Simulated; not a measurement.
Gd II, configuration [Xe] 4f7 5d1 6s1.

Calculated with a radial shooting solver on a logarithmic mesh with Libxc functionals: Dirac Kohn-Sham, XLYP, spin-unpolarised, spherical densities, point nucleus; open shells are shared between the two j in proportion to 2j + 1.

Energy parts (Ry):
total: -22562.8932
kinetic: 24609.3961
electron-nucleus: -55398.2648
Hartree: 8728.4755
exchange-correlation: -502.5000

Orbitals (lengths in bohr, moments of r in powers of bohr):
| orbital | occ. | eigenvalue (Ry) | <r^2> |
|---|---|---|---|
| 1s1/2 | 2 | -3679.927 | 0.0006546 |
| 2s1/2 | 2 | -607.6748 | 0.01021 |
| 2p1/2 | 2 | -577.0201 | 0.007415 |
| 2p3/2 | 4 | -525.8485 | 0.008650 |
| 3s1/2 | 2 | -135.0529 | 0.06815 |
| 3p1/2 | 2 | -121.7758 | 0.06348 |
| 3p3/2 | 4 | -111.2804 | 0.07056 |
| 3d3/2 | 4 | -88.36299 | 0.05633 |
| 3d5/2 | 6 | -86.07640 | 0.05831 |
| 4s1/2 | 2 | -27.55462 | 0.3450 |
| 4p1/2 | 2 | -22.38767 | 0.3630 |
| 4p3/2 | 4 | -20.04919 | 0.4017 |
| 4d3/2 | 4 | -11.54025 | 0.4606 |
| 4d5/2 | 6 | -11.11753 | 0.4759 |
| 4f5/2 | 3 | -1.12148 | 0.9682 |
| 4f7/2 | 4 | -1.06589 | 1.001 |
| 5s1/2 | 2 | -4.10335 | 1.998 |
| 5p1/2 | 2 | -2.68119 | 2.538 |
| 5p3/2 | 4 | -2.36014 | 2.876 |
| 5d3/2 | 0.4 | -0.62607 | 7.708 |
| 5d5/2 | 0.6 | -0.60349 | 8.121 |
| 6s1/2 | 1 | -0.68381 | 15.08 |

The highest occupied level is 5d5/2 at -8.211 eV. Summed over all electrons, <r^2> = 59.43 bohr^2, which gives a Langevin (diamagnetic) susceptibility term of -47.1 x 10^-6 cm^3/mol.

Timing: the calculation behind this took 0.19 s on one thread (processor not recorded).
